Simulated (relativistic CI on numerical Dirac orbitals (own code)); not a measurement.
# Level scheme of Lr XXVII

Method of calculation: Dirac-Coulomb-Breit CI, orbitals from a KLI potential per configuration, model QED (radiative potential, 1s self-energy scaled to tabulated hydrogen-like ionisation energies), unscaled Slater integrals (own radial code, finite nucleus).

CI space (outside the closed core [Kr] 4d10): 4f14.5s2.5p6.5d9, 4f14.5s2.5p6.5d8.5f, 4f14.5s2.5p5.5d10, 4f14.5s2.5p6.5d8.6s, 4f14.5s2.5p6.5d8.5g, 4f14.5s2.5p5.5d9.5f, 4f14.5s.5p6.5d10, 4f14.5s2.5p6.5d8.6p, 4f14.5s2.5p6.5d7.5f.6s, 4f14.5s2.5p6.5d7.6s.6p, 4f14.5s2.5p5.5d9.5g, 4f14.5s.5p6.5d9.5f, 4f14.5s2.5p6.5d8.6d, 4f14.5s2.5p5.5d9.6s, 4f14.5s2.5p6.5d7.5f.5g, 4f14.5s2.5p6.5d8.7s, 4f14.5s2.5p6.5d8.6f, 4f14.5s2.5p6.5d8.7p, 4f14.5s2.5p5.5d9.6d, 4f14.5s2.5p6.5d8.7f, 4f14.5s2.5p6.5d8.8p, 4f13.5s2.5p6.5d10, 4f14.5s.5p6.5d8.6s.6p, 4f14.5s2.5p6.5d7.6s2, 4f14.5s2.5p6.5d6.5f.6s2, 4f14.5s2.5p6.5d6.5g.6s2, 4f14.5s2.5p5.5d7.5f.6s2, 4f14.5p6.5d10.6s, 4f14.5p5.5d10.5f.6s. Double excitations out of closed p, d and f shells are left out; levels of such configurations are missing from the list, as are those of other unlisted configurations, and high levels can miss mixing partners.

The lowest level is 4f14.5s2.5p6.5d9 2D_5/2, with 100 % of that term; Hund's rules for 4f14.5s2.5p6.5d9 give 2D with J = 5/2, in agreement.

| No. | Configuration | Term | J | E (cm⁻¹) | % | Next component (%) | Lifetime (s) |
| --- | --- | --- | --- | --- | --- | --- | --- |
| 1 | 4f14.5s2.5p6.5d9 | 2D | 5/2 | 0 | 100 |  |  |
| 2 | 4f14.5s2.5p6.5d9 | 2D | 3/2 | 171771 | 100 |  | 1.23e-05 |
| 3 | 4f14.5s2.5p5.5d10 | 2P° | 3/2 | 1243322 | 59 | 22 4f14.5s2.5p6.5d8.5f 2P° | 1.53e-10 |
| 4 | 4f14.5s2.5p6.5d8.5f | 4D° | 5/2 | 1265033 | 28 | 28 4F° | 2.07e-09 |
| 5 | 4f14.5s2.5p6.5d8.5f | 4F° | 7/2 | 1273127 | 46 | 18 4D° | 6.69e-09 |
| 6 | 4f14.5s2.5p6.5d8.5f | 4D° | 3/2 | 1282013 | 24 | 20 4P° | 1.41e-10 |
| 7 | 4f14.5s2.5p6.5d8.5f | 2I° | 13/2 | 1289979 | 41 | 35 4I° |  |
| 8 | 4f14.5s2.5p6.5d8.5f | 4G° | 9/2 | 1290766 | 36 | 29 4F° | 1.75e-04 |
| 9 | 4f14.5s2.5p6.5d8.5f | 2F° | 5/2 | 1291188 | 38 | 19 4D° | 4.02e-10 |
| 10 | 4f14.5s2.5p6.5d8.5f | 4H° | 11/2 | 1299061 | 41 | 23 2H° | 1.68e-02 |
| 11 | 4f14.5s2.5p6.5d8.5f | 2G° | 7/2 | 1308546 | 28 | 24 4D° | 2.21e-09 |
| 12 | 4f14.5s2.5p6.5d8.5f | 2D° | 3/2 | 1311299 | 48 | 18 4D° | 3.95e-10 |
| 13 | 4f14.5s2.5p6.5d8.5f | 4I° | 15/2 | 1315275 | 84 | 15 2K° | 4.67e-03 |
| 14 | 4f14.5s2.5p6.5d8.5f | 2P° | 1/2 | 1316364 | 44 | 30 2S° | 1.21e-09 |
| 15 | 4f14.5s2.5p6.5d8.5f | 2G° | 9/2 | 1320043 | 42 | 25 4F° | 2.57e-05 |
| 16 | 4f14.5s2.5p6.5d8.5f | 2G° | 9/2 | 1323903 | 34 | 23 2H° | 1.28e-04 |
| 17 | 4f14.5s2.5p6.5d8.5f | 4H° | 13/2 | 1325590 | 68 | 28 2I° | 3.05e-03 |
| 18 | 4f14.5s2.5p6.5d8.5f | 2P° | 1/2 | 1327178 | 51 | 44 4D° | 9.04e-10 |
| 19 | 4f14.5s2.5p6.5d8.5f | 2F° | 7/2 | 1337382 | 44 | 27 2G° | 3.32e-09 |
| 20 | 4f14.5s2.5p6.5d8.5f | 2H° | 11/2 | 1341207 | 46 | 42 4G° | 6.06e-04 |
| 21 | 4f14.5s2.5p6.5d8.6s | 4F | 9/2 | 1349495 | 87 | 13 2G | 4.33e-07 |
| 22 | 4f14.5s2.5p6.5d8.5f | 2F° | 5/2 | 1354376 | 36 | 25 2D° | 1.26e-08 |
| 23 | 4f14.5s2.5p6.5d8.5f | 2G° | 9/2 | 1359314 | 44 | 35 4F° | 3.94e-04 |
| 24 | 4f14.5s2.5p6.5d8.6s | 2F | 7/2 | 1365056 | 59 | 26 4F | 2.84e-08 |
| 25 | 4f14.5s2.5p6.5d8.5f | 4G° | 11/2 | 1370375 | 49 | 40 2H° | 4.81e-04 |
| 26 | 4f14.5s2.5p6.5d8.6s | 2D | 5/2 | 1373374 | 47 | 45 4P | 8.55e-08 |
| 27 | 4f14.5s2.5p6.5d8.5f | 2P° | 3/2 | 1375840 | 31 | 20 4P° | 1.15e-11 |
| 28 | 4f14.5s2.5p6.5d8.5f | 2F° | 5/2 | 1379064 | 35 | 30 2D° | 8.50e-10 |
| 29 | 4f14.5s2.5p6.5d8.6s | 2D | 3/2 | 1380753 | 51 | 31 2P | 3.47e-08 |
| 30 | 4f14.5s2.5p6.5d8.5f | 2D° | 3/2 | 1380805 | 34 | 26 4S° | 1.80e-11 |
| 31 | 4f14.5s2.5p6.5d8.5f | 4G° | 7/2 | 1393668 | 34 | 24 2G° | 5.48e-12 |
| 32 | 4f14.5s2.5p6.5d8.5f | 4F° | 5/2 | 1396885 | 27 | 21 2F° | 4.88e-12 |
| 33 | 4f14.5s2.5p6.5d8.5f | 2F° | 7/2 | 1408653 | 45 | 26 4D° | 4.31e-10 |
| 34 | 4f14.5s2.5p6.5d8.6s | 2S | 1/2 | 1421305 | 48 | 38 4P | 4.73e-08 |
| 35 | 4f14.5s2.5p6.5d8.5f | 4F° | 3/2 | 1426074 | 78 | 14 2D° | 4.86e-09 |
| 36 | 4f14.5s2.5p6.5d8.5f | 4D° | 1/2 | 1439491 | 47 | 28 4P° | 6.22e-07 |
| 37 | 4f14.5s2.5p6.5d8.5f | 4F° | 5/2 | 1443256 | 38 | 25 4G° | 2.03e-10 |
| 38 | 4f14.5s2.5p6.5d8.5f | 4D° | 3/2 | 1452890 | 39 | 29 2P° | 5.11e-10 |
| 39 | 4f14.5s2.5p6.5d8.5f | 4I° | 11/2 | 1454320 | 62 | 23 2I° | 1.02e-05 |
| 40 | 4f14.5s2.5p6.5d8.5f | 4H° | 9/2 | 1455752 | 43 | 34 2G° | 9.09e-06 |
| 41 | 4f14.5s2.5p6.5d8.5f | 4H° | 7/2 | 1459234 | 32 | 22 4G° | 2.08e-10 |
| 42 | 4f14.5s2.5p6.5d8.5f | 2K° | 13/2 | 1469355 | 78 | 14 4I° | 3.41e-05 |
| 43 | 4f14.5s2.5p6.5d8.5f | 2G° | 9/2 | 1474213 | 35 | 21 4I° | 1.05e-05 |
| 44 | 4f14.5s2.5p6.5d8.5f | 4D° | 1/2 | 1474433 | 49 | 42 4P° | 1.16e-09 |
| 45 | 4f14.5s2.5p6.5d8.5f | 2D° | 5/2 | 1475377 | 45 | 25 4F° | 2.42e-09 |
| 46 | 4f14.5s2.5p6.5d8.5f | 4G° | 9/2 | 1480173 | 43 | 30 4F° | 1.37e-05 |
| 47 | 4f14.5s2.5p6.5d8.5f | 2F° | 7/2 | 1483241 | 37 | 27 2G° | 2.87e-10 |
| 48 | 4f14.5s2.5p6.5d8.5f | 4I° | 13/2 | 1488206 | 49 | 34 2I° | 9.27e-06 |
| 49 | 4f14.5s2.5p6.5d8.5f | 2P° | 1/2 | 1489654 | 38 | 36 2S° | 9.24e-11 |
| 50 | 4f14.5s2.5p6.5d8.5f | 2F° | 7/2 | 1491466 | 28 | 26 2G° | 8.14e-10 |
| 51 | 4f14.5s2.5p6.5d8.5f | 2D° | 3/2 | 1492279 | 33 | 33 2P° | 2.14e-10 |
| 52 | 4f14.5s2.5p6.5d8.5f | 4H° | 11/2 | 1495718 | 51 | 23 4G° | 9.80e-06 |
| 53 | 4f14.5s2.5p6.5d8.5f | 2F° | 5/2 | 1496213 | 28 | 27 4P° | 9.08e-11 |
| 54 | 4f14.5s2.5p6.5d8.5f | 4D° | 3/2 | 1497826 | 39 | 29 4F° | 6.04e-10 |
| 55 | 4f14.5s2.5p6.5d8.5f | 4D° | 5/2 | 1505184 | 43 | 29 4G° | 1.40e-09 |
| 56 | 4f14.5s2.5p6.5d8.5f | 2K° | 15/2 | 1505385 | 84 | 15 4I° | 3.29e-05 |
| 57 | 4f14.5s2.5p6.5d8.5f | 4G° | 7/2 | 1509621 | 39 | 22 2F° | 1.99e-09 |
| 58 | 4f14.5s2.5p6.5d8.5f | 2H° | 9/2 | 1510789 | 33 | 17 2G° | 2.28e-06 |
| 59 | 4f14.5s2.5p6.5d8.5f | 2G° | 7/2 | 1512944 | 43 | 22 4F° | 3.61e-10 |
| 60 | 4f14.5s2.5p6.5d8.5f | 2I° | 11/2 | 1513538 | 72 | 23 2H° | 2.30e-05 |
| 61 | 4f14.5s2.5p6.5d8.5f | 2F° | 5/2 | 1514812 | 56 | 21 4D° | 5.56e-10 |
| 62 | 4f14.5s2.5p6.5d8.5f | 4G° | 11/2 | 1516311 | 39 | 28 2I° | 1.40e-05 |
| 63 | 4f14.5s2.5p6.5d8.6s | 4F | 7/2 | 1519396 | 72 | 26 2F | 4.62e-08 |
| 64 | 4f14.5s2.5p6.5d8.6s | 4F | 5/2 | 1521669 | 71 | 22 2F | 7.39e-08 |
| 65 | 4f14.5s2.5p6.5d8.5f | 2H° | 9/2 | 1526763 | 43 | 34 2G° | 7.01e-06 |
| 66 | 4f14.5s2.5p6.5d8.5f | 2D° | 3/2 | 1536789 | 61 | 17 4P° | 6.75e-10 |
| 67 | 4f14.5s2.5p6.5d8.6s | 4P | 3/2 | 1540959 | 68 | 18 4F | 1.78e-07 |
| 68 | 4f14.5s2.5p6.5d8.5f | 4G° | 9/2 | 1541560 | 49 | 37 2G° | 1.07e-06 |
| 69 | 4f14.5s2.5p6.5d8.6s | 4P | 5/2 | 1542620 | 44 | 35 2F | 3.02e-08 |
| 70 | 4f14.5s2.5p6.5d8.5f | 4D° | 7/2 | 1544205 | 46 | 26 2G° | 8.45e-09 |

Energies count from the lowest computed level; ° marks odd parity; lifetimes are radiative, by E1, M1, E2, M2, E3 decay to levels of this space only; some are left blank where a channel outside the calculation adds to the decay or the decay crosses a small, uncertain gap.

The mean weight of the leading LS term, summed over parents, in these 70 levels is 48 %, and that of the leading jj configuration (from the same eigenvectors) 84 %, so jj coupling describes them better and the LS labels are nominal.

At this charge energies of transitions that change n are usually good to better than 1 %, and those within a shell (Δn = 0) to a few per cent.

LS names give the leading component of a level, which can be under half, so a name can repeat, a term be missing and a line seem to break the LS rules.

The run behind this took 9 s (wall time) on one thread of AMD EPYC 9R45 (Zen 5). The host was shared with other jobs.
